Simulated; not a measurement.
Results of a calculation; reference values are marked as such.
Species: Ce V. Configuration: [Kr] 4d10 5s2 5p4 6s2 (not the ground configuration).

Level of theory: Dirac Kohn-Sham, Wu-Cohen GGA, spin-unpolarised, spherical densities, finite nucleus; open shells fill j = l - 1/2 first; Fermi nuclear charge, rms radius 4.8771 fm (a radial shooting solver on a logarithmic mesh with Libxc functionals).

Energy parts (Ry):
total: -17717.7084
kinetic: 19008.5719
electron-nucleus: -42942.3072
Hartree: 6630.2593
exchange-correlation: -414.2323

Orbitals (lengths in bohr, moments of r in powers of bohr):
[
 {"orbital": "1s1/2", "occ.": "2", "eigenvalue (Ry)": "-2960.762", "<r^2>": "0.0008211"},
 {"orbital": "2s1/2", "occ.": "2", "eigenvalue (Ry)": "-477.4035", "<r^2>": "0.01301"},
 {"orbital": "2p1/2", "occ.": "2", "eigenvalue (Ry)": "-451.0610", "<r^2>": "0.009535"},
 {"orbital": "2p3/2", "occ.": "4", "eigenvalue (Ry)": "-418.2368", "<r^2>": "0.01080"},
 {"orbital": "3s1/2", "occ.": "2", "eigenvalue (Ry)": "-106.1496", "<r^2>": "0.08868"},
 {"orbital": "3p1/2", "occ.": "2", "eigenvalue (Ry)": "-94.97873", "<r^2>": "0.08356"},
 {"orbital": "3p3/2", "occ.": "4", "eigenvalue (Ry)": "-88.53027", "<r^2>": "0.09109"},
 {"orbital": "3d3/2", "occ.": "4", "eigenvalue (Ry)": "-68.95803", "<r^2>": "0.07460"},
 {"orbital": "3d5/2", "occ.": "6", "eigenvalue (Ry)": "-67.57368", "<r^2>": "0.07673"},
 {"orbital": "4s1/2", "occ.": "2", "eigenvalue (Ry)": "-24.73920", "<r^2>": "0.4548"},
 {"orbital": "4p1/2", "occ.": "2", "eigenvalue (Ry)": "-20.57678", "<r^2>": "0.4843"},
 {"orbital": "4p3/2", "occ.": "4", "eigenvalue (Ry)": "-19.17109", "<r^2>": "0.5244"},
 {"orbital": "4d3/2", "occ.": "4", "eigenvalue (Ry)": "-12.31405", "<r^2>": "0.6157"},
 {"orbital": "4d5/2", "occ.": "6", "eigenvalue (Ry)": "-12.06446", "<r^2>": "0.6310"},
 {"orbital": "5s1/2", "occ.": "2", "eigenvalue (Ry)": "-6.44282", "<r^2>": "2.277"},
 {"orbital": "5p1/2", "occ.": "2", "eigenvalue (Ry)": "-5.18078", "<r^2>": "2.701"},
 {"orbital": "5p3/2", "occ.": "2", "eigenvalue (Ry)": "-4.91959", "<r^2>": "2.909"},
 {"orbital": "6s1/2", "occ.": "2", "eigenvalue (Ry)": "-2.46765", "<r^2>": "9.575"}
]

The highest occupied level is 6s1/2 at -33.574 eV. Summed over all electrons, <r^2> = 46.71 bohr^2, which gives a Langevin (diamagnetic) susceptibility term of -37 x 10^-6 cm^3/mol.

The calculation behind this needed 0.14 s on one thread (processor not recorded).
